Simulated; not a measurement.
Reactions of CH₆AlFSSi, SMILES `[F][AlH][CH2][SiH2]S`.

Computed with an electronic-structure code on PBE0-D4/def2-TZVP structures; ΔE is electronic, products minus reactants. CCSD(T)/CBS adds triple-zeta CCSD(T) − MP2 to the extrapolated MP2 energy (def2 sets, frozen cores). This one scheme is used for every species. DFT in def2-TZVPP. B3LYP here is the variant with VWN-RPA as its local correlation; programs differ in this. For Ge outer-core shells are correlated without core-valence functions, which leaves a few kJ/mol of doubt a bond. Scalar relativity is left out up to krypton. Each species was taken in one conformer, which may not be the lowest. Close contacts that the SMILES don't draw, and that count in the energies: S···Al 2.56 Å in `[F][AlH][CH2][SiH2]S`.

| reaction | PBE0-D4 (kcal/mol) | B3LYP-D4 (kcal/mol) | MP2/CBS(def2) (kcal/mol) | PBE-D4 (kcal/mol) |
| --- | --- | --- | --- | --- |
| `[F][AlH][CH2][SiH2]S` → `F[CH]([SiH3])[AlH][SH]` | 71.0 | 68.5 | 77.0 | 68.7 |
| `[F][AlH][CH2][SiH2]S` + `[SH][GeH3]` → `[F][AlH][GeH3]` + `SC[SiH2]S` | 29.4 | 27.8 | 30.5 | 28.0 |
| `[F][AlH][CH2][SiH2]S` + H–F → `F[CH2][AlH][F]` + `[SiH3]S` | 43.4 | 38.3 | 47.5 | 41.7 |
| `[F][AlH][CH2][SiH2]S` + `N[SiH2]NCO` → `N[SiH2][NH][AlH][F]` + `OCC[SiH2]S` | -11.7 | -15.3 | -16.0 | -11.0 |
| `[F][AlH][CH2][SiH2]S` + H₂ → `[F][AlH][CH2][SiH3]` + H₂S | 20.0 | 17.1 | 20.8 | 20.6 |
| `[F][AlH][CH2][SiH2]S` + `COC[SiH2]O` → `O[SiH2]C[SiH2]S` + `CO[CH2][AlH][F]` | 12.7 | 10.6 | 11.7 | 12.4 |
| `[F][AlH][CH2][SiH2]S` → `[CH3][Al]([F])[S][SiH3]` | -16.8 | -18.7 | -18.6 | -16.4 |
| `[F][AlH][CH2][SiH2]S` + H₂S → `[F][AlH][CH2]S` + `[SiH3]S` | 28.3 | 25.7 | 27.9 | 27.9 |
| `[F][AlH][CH2][SiH2]S` + silanol → `[SiH3]OC[SiH2]S` + `[F][AlH2]` | 40.0 | 35.5 | 41.1 | 39.2 |
| `[F][AlH][CH2][SiH2]S` → `[F][AlH][CH2]S` + `[SiH2]` | 100.8 | 93.7 | 102.7 | 98.2 |

Give the CCSD(T)/CBS values in the same order. (Estimate.)

The program gave: 72.6, 28.6, 43.6, -15.6, 18.2, 11.5, -18.3, 27.1, 38.9, 96.4 kcal/mol.

Largest T1 diagnostic: 0.014, for `[SiH2]`.

Wall-clock times of runs on species here (2 to 13 atoms): PBE-D4/def2-TZVPP single point (23 runs), 0.1 to 4.2 s each on 2 to 4 threads; B3LYP-D4/def2-TZVPP single point (23 runs), 0.1 to 10 s each on 2 to 4 threads; PBE0-D4/def2-TZVP relaxation (23 runs), 0.15 to 72 s each on 2 to 4 threads; CCSD(T)/def2-TZVPP single point (23 runs), 0.1 s to 7.1 min each on 2 to 4 threads, plus one NVIDIA H100 GPU for one of the runs. They ran on various AMD EPYC, Arm Neoverse and Intel Xeon processors (where recorded). Some hosts and some GPUs were shared with other jobs. The program was a development build.
